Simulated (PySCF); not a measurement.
Two species compared at the same levels of theory.

First species: C7H10NOP.
Atom-mapped SMILES: `[CH2:1]=[CH:2][c:3]1[o:4][c:5]([N:6]([CH3:7])[CH3:8])[cH:9][p:10]1` (hydrogens: H11, H12 on C1; H13 on C2; H14, H15, H16 on C7; H17, H18, H19 on C8; H20 on C9)

Structure used (GFN2-xTB), in Å, numbered top down from 1:
```
atom  x, y, z in Å
C1     3.524   -0.460    0.577
C2     3.095    0.528   -0.210
C3     1.722    0.838   -0.474
O4     0.751    0.067    0.093
C5    -0.474    0.486   -0.246
N6    -1.529   -0.170    0.332
C7    -1.307   -1.495    0.866
C8    -2.852    0.090   -0.181
C9    -0.503    1.571   -1.084
P10    1.122    2.118   -1.461
H11    4.572   -0.639    0.735
H12    2.834   -1.112    1.085
H13    3.796    1.179   -0.714
H14   -0.334   -1.529    1.350
H15   -2.077   -1.709    1.606
H16   -1.342   -2.266    0.085
H17   -2.995   -0.307   -1.193
H18   -3.035    1.163   -0.194
H19   -3.578   -0.376    0.484
H20   -1.394    2.034   -1.460
```

Second species: C7H12O.
Numbering: `[CH3:1][C@@H:2]([CH:3]=[O:4])[CH:5]1[CH2:6][CH2:7][CH2:8]1` (hydrogens: H9, H10, H11 on C1; H12 on C2; H13 on C3; H14 on C5; H15, H16 on C6; H17, H18 on C7; H19, H20 on C8)

Geometry (GFN2-xTB, Å), atoms numbered from 1 in this order:
```xyz
20
C7H12O angstrom
C      1.9418   -1.0604   -0.3891
C      1.0389   -0.1374    0.4281
C      1.7617    1.1380    0.7592
O      1.8484    1.6291    1.8489
C     -0.2212    0.2329   -0.3611
C     -1.2490   -0.8937   -0.5776
C     -2.3609    0.0433   -0.0813
C     -1.2934    1.0431    0.3886
H      1.4001   -1.9618   -0.6642
H      2.8188   -1.3458    0.1871
H      2.2712   -0.5639   -1.2995
H      0.7460   -0.6285    1.3613
H      2.2153    1.6282   -0.1265
H      0.0691    0.7071   -1.3011
H     -1.0868   -1.7417    0.0848
H     -1.3493   -1.2560   -1.5984
H     -2.9807    0.4306   -0.8870
H     -3.0068   -0.3600    0.6951
H     -1.1442    1.0348    1.4662
H     -1.4241    2.0729    0.0635
```

Levels: PBE0/pcSseg-1 for dipole moment, HOMO energy, LUMO energy and HOMO–LUMO gap; GFN2-xTB for rotational constant A and rotational constant C. Geometries: GFN2-xTB. Each species is one conformer at its optimised geometry, gas phase, non-relativistic unless stated; the electronic structure was computed with PySCF and density fitting.

The conformers computed, where there is a choice (atom-mapped SMILES and torsion angles):
- `[CH2:1]=[CH:2][c:3]1[o:4][c:5]([N:6]([CH3:7])[CH3:8])[cH:9][p:10]1`: C1–C2–C3–O4 -1°, O4–C5–N6–C7 -21°
- `[CH3:1][C@@H:2]([CH:3]=[O:4])[CH:5]1[CH2:6][CH2:7][CH2:8]1`: C1–C2–C3–O4 -130°, C1–C2–C5–C6 70°

Values for the first species:

```
Dipole moment         : 3.46 D
HOMO energy           : -5.35 eV
LUMO energy           : -1.28 eV
HOMO–LUMO gap         : 4.07 eV
Rotational constant A : 1.889 GHz
Rotational constant C : 0.596 GHz
```

Question: Estimate the same properties for the second species, and the change in each.

Answer: 
```
             property      first     second  second less first
        dipole moment     3.46 D     2.92 D            -0.54 D
          HOMO energy   -5.35 eV   -7.17 eV           -1.82 eV
          LUMO energy   -1.28 eV   -0.56 eV           +0.72 eV
        HOMO–LUMO gap    4.07 eV    6.61 eV           +2.54 eV
rotational constant A  1.889 GHz  3.229 GHz         +1.340 GHz
rotational constant C  0.596 GHz  1.092 GHz         +0.496 GHz
```

On the first: In atomic units the dipole is 1.36 e·bohr (1 au = 2.5417 D).

On the second: The dipole matches unit charges of opposite sign 0.61 Å apart (1 e·Å = 4.8032 D).

Of two timed runs behind this (PBE0/pcSseg-1 NMR shielding; inputs of 20 atoms), the shorter took 30 s of wall time and the longer 58 s, on one thread (processor not recorded).
